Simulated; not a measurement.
Reactions of methyl acrylate, C4H6O2.

Gas-phase electronic energies from the program, PBE0-D4/def2-TZVP geometries. CCSD(T)/CBS adds triple-zeta CCSD(T) − MP2 to the extrapolated MP2 energy (def2 sets, frozen cores). This one scheme is used for every species. Each species was taken in one conformer, which may not be the lowest.

Q: Order these by ΔE at CCSD(T)/CBS, lowest first. (An estimate is asked.)
A. methyl acrylate + `O[SiH2]F` → `C=CO[SiH2]F` + `COC=O`
B. methyl acrylate + CH₃SH → `C=CSC` + `COC=O`
C. methyl acrylate + `BCN=C=C` → `BC(C)N=C=C` + `C=CC(=O)O`
D. methyl acrylate + `C#CCO` → `C#CCOC(=O)C=C` + CH₃OH

A: C (-10.3 kcal/mol), D (+2.2 kcal/mol), B (+6.8 kcal/mol), A (+16.2 kcal/mol).

Largest T1 diagnostic: 0.015, for `COC=O`.

Wall-clock times of runs on species here: PBE0-D4/def2-TZVP vibrational analysis (9 runs), 7.5 s to 3 min each. They ran on 2 to 4 threads of various AMD EPYC, Arm Neoverse and Intel Xeon processors (where recorded). Some shared hosts; development build.
